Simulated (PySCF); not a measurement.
# Steps of a relaxation of [Ce(amd)]2+

[Ce(amd)]2+ (singlet in the valence; each metal's 4f electrons, 1 of them, lie in its core potential, out of spins and levels). PySCF 2.14.0, RKS r2SCAN, Ce lcecp-1-SVP with ECP47, N def2-SVP, C def2-SVP, H def2-SVP; non-relativistic Hamiltonian with scalar-relativistic core potentials where named; density fitting; no spin-orbit coupling. Origin of the start: template. Columns: position (Å) and force (eV/Å). Energies are counted from the last step; some of the 8 steps are shown. Forces carry noise of the integration grid, about 0.01 to 0.03 eV/Å.

Run from Python with OMP_NUM_THREADS=2. Where DIIS fails, smearing, a level shift and second-order steps follow.
It took 23 s on 2 threads of AMD EPYC 9B45 (Zen 5) (shared host), from the converged density of the start.

```xyz
7
step 0  E = 0.962 eV
Ce    0.0000    0.0000   -0.6121     0.00    0.00    4.16
N     1.1350    0.0000    1.7354    -0.94    0.00   -2.57
N    -1.1350    0.0000    1.7354     0.94    0.00   -2.57
C     0.0000    0.0000    2.4154     0.00    0.00    0.51
H     0.0000    0.0000    3.5154     0.00    0.00    0.20
H     2.0200    0.0000    2.2354     0.20    0.00    0.13
H    -2.0200    0.0000    2.2354    -0.20    0.00    0.13
```

```xyz
7
step 2  E = 0.097 eV
Ce    0.0000    0.0000   -0.2802     0.00    0.00   -1.39
N     1.1059    0.0000    1.6447     1.24    0.00    1.75
N    -1.1059    0.0000    1.6447    -1.24    0.00    1.75
C     0.0000    0.0000    2.4127     0.00    0.00   -1.20
H     0.0000    0.0000    3.5230     0.00    0.00   -0.22
H     2.0054    0.0000    2.1577    -0.27    0.00   -0.34
H    -2.0054    0.0000    2.1577     0.27    0.00   -0.34
```

```xyz
7
step 5  E = 0.000 eV
Ce    0.0000    0.0000   -0.3097     0.00    0.00   -0.02
N     1.1285    0.0000    1.6688     0.03    0.00    0.00
N    -1.1285    0.0000    1.6688    -0.03    0.00    0.00
C     0.0000    0.0000    2.3906     0.00    0.00   -0.02
H     0.0000    0.0000    3.4955     0.00    0.00    0.00
H     2.0197    0.0000    2.1732    -0.01    0.00    0.02
H    -2.0197    0.0000    2.1732     0.01    0.00    0.02
```

Task: Where does the relaxation end?

Result: It converges at step 7 in C2v:
```xyz
7
step 7  E = 0
Ce    0.0000    0.0000   -0.3106
N     1.1300    0.0000    1.6678
N    -1.1300    0.0000    1.6678
C     0.0000    0.0000    2.3875
H     0.0000    0.0000    3.4922
H     2.0181    0.0000    2.1778
H    -2.0181    0.0000    2.1778
```

Task: How did the contacts change?

Result: 
| contact | start (Å) | end (Å) |
| --- | --- | --- |
| Ce1–N2 (amd) | 2.607 | 2.278 |


No frequency check is given that shows the relaxed geometry to be a minimum. An lcecp potential fixes the number of 4f electrons, so in runs with it no electron can move into or out of that shell.
